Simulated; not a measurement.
System: sulfur atom, S (charge 0, triplet).

Parts of the frozen-core correlation energy in cc-pVDZ (unnamed code hartree). Frozen orbitals: 5; correlated occupied orbitals by spin: 4 and 2; virtual: 9 and 11.

```csv
term,value
reference (HF),-397.49680
MP2 opposite-spin,-0.06310
MP2 same-spin,…
CCSD correlation,-0.10261
(T),-0.00114
CCSDT minus CCSD(T),-0.00026
CCSDT(Q) minus CCSD(T),…
T1 diagnostic,…
largest doubles amplitude,0.053
<S^2> of the reference,2.007
```

Problem. What belongs in the gaps?

Solution. 
- MP2 same-spin, value: -0.02070
- CCSDT(Q) minus CCSD(T), value: -0.00036
- T1 diagnostic, value: 0.007
